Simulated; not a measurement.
Basis sets compared for SiMe(NMe2)3 (C7H21N3Si). Charge 0, multiplicity 1. Geometry r2SCAN-D4/def2-SVP. The program on 4 threads of Arm Neoverse V2 on a shared host; times are rough, and most runs start from earlier orbitals.

```xyz
32

Si   -0.391    0.336   -0.017
C    -1.817    1.559   -0.080
H    -2.746    1.111    0.310
H    -2.016    1.891   -1.112
H    -1.603    2.457    0.523
N    -0.336   -0.417    1.553
C     0.002   -1.805    1.761
C    -0.398    0.356    2.772
H     0.998   -1.935    2.239
H     0.017   -2.341    0.800
H    -0.736   -2.309    2.419
H    -0.683    1.399    2.561
H    -1.146   -0.057    3.479
H     0.575    0.382    3.309
N     1.108    1.175   -0.309
C     2.346    0.845    0.356
C     1.266    2.099   -1.408
H     3.081    0.362   -0.324
H     2.157    0.155    1.192
H     2.839    1.750    0.768
H     0.292    2.338   -1.863
H     1.720    3.055   -1.074
H     1.917    1.696   -2.214
N    -0.619   -0.888   -1.237
C    -1.877   -1.581   -1.397
C     0.461   -1.459   -2.005
H    -2.205   -1.591   -2.457
H    -2.671   -1.093   -0.810
H    -1.825   -2.640   -1.065
H     1.383   -0.878   -1.855
H     0.675   -2.514   -1.724
H     0.233   -1.457   -3.091
```

Binding counts from free atoms (Si triplet, C triplet, H doublet, N quartet) in the same basis, without a counterpoise term.

| level | functions | energy (Eh) | HOMO (eV) | LUMO (eV) | binding per atom (eV) | wall time |
| --- | --- | --- | --- | --- | --- | --- |
| PBE-D4/def2-SVP | 263 | -732.0549 | -4.44 | 0.53 | 4.08 | 5.5 s |
| PBE0-D4/def2-SVP | 263 | -732.1580 | -5.77 | 1.38 | 4.03 | 11 s |

**Question.** Estimate the rows for PBE-D4/def2-TZVP (with forces), PBE0-D4/def2-TZVP.

**Answer.** 
```csv
level,functions,energy (Eh),HOMO (eV),LUMO (eV),binding per atom (eV),wall time
PBE-D4/def2-TZVP (with forces),473,-732.6523,-4.61,0.03,4.06,15 s
PBE0-D4/def2-TZVP,473,-732.7424,-5.89,0.83,4.00,26 s
```
